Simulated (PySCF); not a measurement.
This PySCF input asks for the NMR shieldings of `C(C)[C@@H]1CC[AsH]C1`, C$_{6}$H$_{13}$As; the geometry comes from PBE0-D3(BJ)/def2-SVP.

```python
import basis_set_exchange as bse
import numpy as np
from pyscf import gto, dft
from pyscf.prop import nmr

atoms = """
C     2.683396    0.308992   -0.191134
C     1.597162   -0.735201    0.013278
C     0.196117   -0.159454    0.210917
C    -0.851245   -1.241993    0.480649
C    -2.239887   -0.612982    0.570431
As   -2.263069    0.912418   -0.722951
C    -0.313579    0.654556   -0.978092
H     2.530800    0.880445   -1.119819
H     3.679055   -0.155021   -0.252189
H     2.705138    1.030322    0.641993
H     1.847955   -1.357569    0.889669
H     1.575439   -1.425641   -0.849483
H     0.220733    0.512110    1.091629
H    -0.606951   -1.812130    1.392661
H    -0.823011   -1.965106   -0.354816
H    -2.446285   -0.221796    1.577069
H    -3.039740   -1.324601    0.322027
H    -2.095859    1.992255    0.346800
H    -0.171195    0.093933   -1.918046
H     0.185683    1.626821   -1.095639
"""
names = dict.fromkeys(["C", "As", "H"], "pcSseg-1")
basis = {el: gto.basis.parse(bse.get_basis(n, elements=[el], fmt="nwchem")) for el, n in names.items()}
mol = gto.M(atom=atoms, basis=basis, charge=0, verbose=0)
mf = dft.RKS(mol, xc="PBE0")
mf.grids.level = 2
mf.grids.alignment = dft.numint.BLKSIZE   # the property module wants whole blocks of grid points
mf.conv_tol = 1e-9
mf.kernel()

calc = nmr.RKS(mf)   # GIAO
C = mf.mo_coeff
Co = C[:, mf.mo_occ > 0]
resp = mf.gen_response(singlet=True, hermi=2)
def vind(x):   # induced exchange potential for any number of trial vectors
    d = np.einsum("pi,xij,qj->xpq", C, 2 * x.reshape(-1, C.shape[1], Co.shape[1]), Co, optimize=True)
    return np.einsum("xpq,pi,qj->xij", resp(d - d.transpose(0, 2, 1)), C, Co, optimize=True).ravel()
mo1, _ = nmr.rhf.solve_mo1(calc, with_cphf=vind)
sigma = calc.kernel(mo1)
for i, s in enumerate(sigma):   # ppm
    print("%2d %-2s %9.2f" % (i, mol.atom_pure_symbol(i), np.trace(s) / 3))
```

**Question.** What are the results?

**Answer.** 
```
 0 C     169.09
 1 C     153.29
 2 C     132.99
 3 C     143.48
 4 C     165.47
 5 As   1474.31
 6 C     155.52
 7 H      30.11
 8 H      30.10
 9 H      30.43
10 H      29.54
11 H      30.44
12 H      29.89
13 H      29.33
14 H      30.32
15 H      29.43
16 H      29.75
17 H      27.84
18 H      30.71
19 H      29.39
```

These numbers come from an equivalent density-fitted implementation of the same equations, which agrees with the script to about 0.01 ppm for H and up to a few tenths of a ppm for heavy atoms, so last digits may differ.

Relativistic effects, spin–orbit coupling among them, are left out; they matter for As and for the light atoms bonded to it.

Size and cost of the density-fitted run: 208 basis functions, 99 s wall time on 1 thread of an Intel Xeon, shared host; peak memory 1.1 GiB.
